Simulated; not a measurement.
Results of a calculation; reference values are marked as such.
The francium ion Fr3+, configuration [Hg] 6p4 (the NIST ground configuration).

Level of theory: scalar-relativistic Kohn-Sham, revPBE, spin-polarised, spherical densities, finite nucleus; open shells are filled with parallel spins first (spin-orbit coupling, left out, can overturn this in heavy ions); Fermi nuclear charge, rms radius 5.6951 fm (a radial shooting solver on a logarithmic mesh with Libxc functionals).

Energy parts (eV):
total: -659788.24
kinetic: 758959.08
electron-nucleus: -1654397.42
Hartree: 247279.40
exchange-correlation: -11629.29

Orbitals (lengths in bohr, moments of r in powers of bohr; r(max) is where P^2 peaks):
orbital  occ.  eigenvalue (eV)    r(max)   <1/r>
1s up       1        -101339.3  0.008955   111.3
1s down     1        -101339.2  0.008955   111.3
2s up       1        -18564.16   0.05253   26.21
2s down     1        -18564.14   0.05253   26.21
2p up       3        -15703.94   0.04426   22.50
2p down     3        -15703.90   0.04426   22.50
3s up       1        -4600.704    0.1483   9.698
3s down     1        -4600.668    0.1483   9.698
3p up       3        -3794.130    0.1497   8.639
3p down     3        -3794.089    0.1497   8.639
3d up       5        -3032.010    0.1221   8.065
3d down     5        -3031.972    0.1221   8.065
4s up       1        -1134.382    0.3316   4.207
4s down     1        -1134.321    0.3317   4.207
4p up       3        -870.2455    0.3519   3.747
4p down     3        -870.1816    0.3519   3.747
4d up       5        -583.5144    0.3561   3.380
4d down     5        -583.4425    0.3561   3.381
4f up       7        -272.2749    0.3143   3.019
4f down     7        -272.1960    0.3143   3.019
5s up       1        -249.4839    0.7040   1.840
5s down     1        -249.3178    0.7041   1.840
5p up       3        -171.4667    0.7824   1.589
5p down     3        -171.3122    0.7826   1.589
5d up       5         -85.4343    0.9063   1.274
5d down     5         -85.1329    0.9060   1.279
6s up       1         -55.2071     1.567  0.7578
6s down     1         -53.6870     1.555  0.7650
6p up       3         -37.5272     1.871  0.6165
6p down     1         -35.7837     1.862  0.6160

The highest occupied level is 6p down at -35.784 eV. The density falls to 0.001 e/bohr^3 at r = 3.76 bohr. The spin density at the nucleus is -19.22 e/bohr^3 (1s -1.74, 2s 0.55, 3s 0.60, 4s 0.35, 5s 1.77, 6s -20.76). Spin moment in Bohr magnetons: 2. Summed over all electrons, <r^2> = 49.97 bohr^2, which gives a Langevin (diamagnetic) susceptibility term of -39.6 x 10^-6 cm^3/mol. For comparison, the ionisation energy in NIST's Atomic Spectra Database is 39 eV (theoretical). In exact Kohn-Sham theory the highest level is minus the ionisation energy, but local and semilocal functionals leave it too shallow, through self-interaction and a potential that decays too fast; potentials with the right tail come closer. The electron density at the nucleus is 4.462e+06 e/bohr^3 (large components only).

Timing: the run behind this needed 0.29 s on one thread (processor not recorded).
